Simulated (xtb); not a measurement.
CH3Cd, doublet, at a GFN2-xTB geometry (such geometries of metal compounds can be far from the true shape) (the spin is typed, not shown lowest).

xtb was given this input:
```
$ xtb mol.xyz --gfn 1 --uhf 1 --alpb thf --json

# file mol.xyz
5

Cd    -0.28454196    -0.18019620    -0.22455766
C      1.43785842     0.91057443     1.13474344
H      2.00020119     0.13796806     1.65532392
H      0.94346545     1.57074460     1.84460609
H      2.08719670     1.47725855     0.47037687
```

Task: What does this run give for the dipole moment, partial charges in atom order, total energy?

Result: 
```yaml
dipole_moment: 0.46 D
partial_charges_in_atom_order: Cd1 0.10, C2 -0.19, H3 0.03, H4 0.03, H5 0.03
total_energy: -4.5280 Eh
```
